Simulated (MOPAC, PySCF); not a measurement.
[Nb(Cl)4(CH3)], neutral singlet in the gas phase. 

Cartesian coordinates (Å):
```xyz
9

Nb    -0.0217     0.1560     0.0266
Cl     0.9074    -1.9349    -0.2045
Cl    -1.9024    -0.4776    -1.1999
Cl    -1.2730     0.8405     1.8205
Cl     1.9559     1.0096     0.9252
C      0.3287     1.5826    -1.5576
H     -0.5669     1.7628    -2.1798
H      1.1199     1.1010    -2.1784
H      0.7319     2.5310    -1.1508
```
Charge 0, multiplicity 1.

All levels are single points at this geometry (BP86-D3(BJ)/def2-SVP); Pople sets use spherical d functions. Orbital energies aren't observables, and empty levels follow the basis.

B3LYP/LANL2DZ in PySCF gives dipole (D) = 2.11.

Q: Estimate the dipole (D) from each of these levels: TPSSh-D3(BJ)/def2-TZVP in PySCF; BP86/6-31G* (LANL2DZ on Nb) in PySCF; M06-2X/6-31G* (LANL2DZ on Nb) in PySCF; PBE/6-31G* (LANL2DZ on Nb) in PySCF; PM6 in MOPAC.

A: 
| level | dipole (D) |
|---|---|
| TPSSh-D3(BJ)/def2-TZVP in PySCF | 1.35 |
| BP86/6-31G* (LANL2DZ on Nb) in PySCF | 1.67 |
| M06-2X/6-31G* (LANL2DZ on Nb) in PySCF | 2.08 |
| PBE/6-31G* (LANL2DZ on Nb) in PySCF | 1.67 |
| PM6 in MOPAC | 1.26 |
